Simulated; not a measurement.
A set of 12 reactions (substitution), with CCSD(T)/CBS values in kJ/mol:

```csv
reaction,ΔE
`[CH3][Al]([CH3])[N]=C=O` + `CSS` → `CSSC` + `[CH3][AlH][N]=C=O`,44.6
`CCCCCCCCO` + H–F → `CCCF` + `CCCCCO`,41.2
`OB[CH2][AlH2]` + `N=CO` → `O/C=N/[CH2][AlH2]` + `BO`,112.2
`N[SiH](F)CF` + `[OH][SnH3]` → `FC[O][SnH3]` + `N[SiH2]F`,19.8
`BCB(O)F` + `[NH2][GeH3]` → `BC[NH][GeH3]` + `OBF`,106.7
`BC(C)=S` + `[NH2][AlH2]` → `CC(=S)[NH][AlH2]` + BH₃,33.9
`BN(CC)[SiH2]Cl` + `[CH3][Mg][OH]` → `C[O][Mg][CH3]` + `BN(C)[SiH2]Cl`,66.2
`C[Si](O)([SiH3])Cl` + `[OH][SnH2][OH]` → `C[O][SnH2][OH]` + `O[SiH]([SiH3])Cl`,118.3
`CC1C=C1` + `CBNC` → `CBN(C)C` + `C1=CC1`,34.4
`CCC(C)(C)CC` + `C[NH][InH][OH]` → `C[N](C)[InH][OH]` + `CCC(C)(C)C`,21.3
`COC(O)Cl` + H₂S → `COC(O)S` + HCl,4.8
`CBCBO` + `C#CNCN` → `C#CN(C)CN` + `BCBO`,67.4
```

Computed with an electronic-structure code on PBE0-D4/def2-TZVP structures; ΔE is electronic, products minus reactants. CCSD(T)/CBS is the MP2 limit (def2-TZVPP, def2-QZVPP) plus CCSD(T) − MP2 in def2-TZVPP, frozen cores. This one scheme is used for every species. Functionals use def2-TZVPP. B3LYP here is the variant with VWN-RPA as its local correlation; programs differ in this. def2 core potentials past Kr. For Ge, In, Mg, Sn outer-core shells are correlated without core-valence functions, which leaves a few kJ/mol of doubt a bond. Scalar relativity is left out up to krypton. Each species was taken in one conformer, which may not be the lowest. Close contacts that the SMILES don't draw, and that count in the energies: S···B 2.13 Å in `BC(C)=S`.

**Question.** Give the mean, mean absolute and largest difference (level minus CCSD(T)/CBS, kJ/mol) for: PBE-D4, r2SCAN-D4, PBE0-D4, B3LYP-D4, ωB97M-V, B2PLYP, PBE0, HF/def2-TZVPP, MP2/def2-TZVPP, CCSD(T)/def2-TZVPP, HF/def2-QZVPP, MP2/def2-QZVPP, SCS-MP2/def2-QZVPP, MP2/CBS(def2). (An estimate is asked.)

**Answer.** Computed: 
```json
{"level": "PBE-D4", "mean": "-1.8", "mean absolute": "5.7", "largest": "16.5"}
{"level": "r2SCAN-D4", "mean": "-0.3", "mean absolute": "4.8", "largest": "-17.5"}
{"level": "PBE0-D4", "mean": "-0.7", "mean absolute": "3.1", "largest": "-9.5"}
{"level": "B3LYP-D4", "mean": "-4.7", "mean absolute": "5.3", "largest": "-18.5"}
{"level": "ωB97M-V", "mean": "-0.4", "mean absolute": "2.6", "largest": "-13.1"}
{"level": "B2PLYP", "mean": "-3.2", "mean absolute": "4.3", "largest": "-18.8"}
{"level": "PBE0", "mean": "-0.9", "mean absolute": "5.2", "largest": "-17.1"}
{"level": "HF/def2-TZVPP", "mean": "-8.8", "mean absolute": "13.3", "largest": "-38.6"}
{"level": "MP2/def2-TZVPP", "mean": "1.0", "mean absolute": "2.2", "largest": "6.3"}
{"level": "CCSD(T)/def2-TZVPP", "mean": "-1.4", "mean absolute": "1.8", "largest": "-4.6"}
{"level": "HF/def2-QZVPP", "mean": "-8.9", "mean absolute": "13.4", "largest": "-38.5"}
{"level": "MP2/def2-QZVPP", "mean": "1.7", "mean absolute": "2.5", "largest": "8.7"}
{"level": "SCS-MP2/def2-QZVPP", "mean": "-2.0", "mean absolute": "2.4", "largest": "-7.1"}
{"level": "MP2/CBS(def2)", "mean": "2.4", "mean absolute": "3.1", "largest": "10.2"}
```

The largest T1 diagnostic in the set is 0.019, for `BC(C)=S` (customary mark 0.02).

CCSD(T)/CBS is a level of theory with its own doubt, and the functionals carry their triple-zeta basis error, so these figures describe this set and don't rank the functionals.

Wall times of runs on species here (2 to 27 atoms): PBE0-D4/def2-TZVPP single point (48 runs), 0.15 to 12 s each on 2 to 5 threads, plus one NVIDIA H100 GPU for 6 of the runs; B3LYP-D4/def2-TZVPP single point (48 runs), 0.25 to 15 s each on 2 to 5 threads, plus one NVIDIA H100 GPU for 6 of the runs; B97M-V/def2-TZVPP single point (39 runs), 0.45 to 25 s each on 2 to 5 threads, plus one NVIDIA H100 GPU for 5 of the runs; MP2/def2-QZVPP single point (38 runs), 3.2 to 77 s each on 2 to 5 threads, plus one NVIDIA H100 GPU for 8 of the runs; CCSD(T)/def2-QZVPP single point (9 runs), 0.75 s to 9.2 min each on 2 to 4 threads; PBE0-D4/def2-TZVP vibrational analysis (35 runs), 1.2 s to 9.3 min each on 2 to 4 threads, plus one NVIDIA H100 GPU for 2 of the runs. They ran on various AMD EPYC, Arm Neoverse and Intel Xeon processors (where recorded). Some hosts and some GPUs were shared with other jobs. The program was a development build.
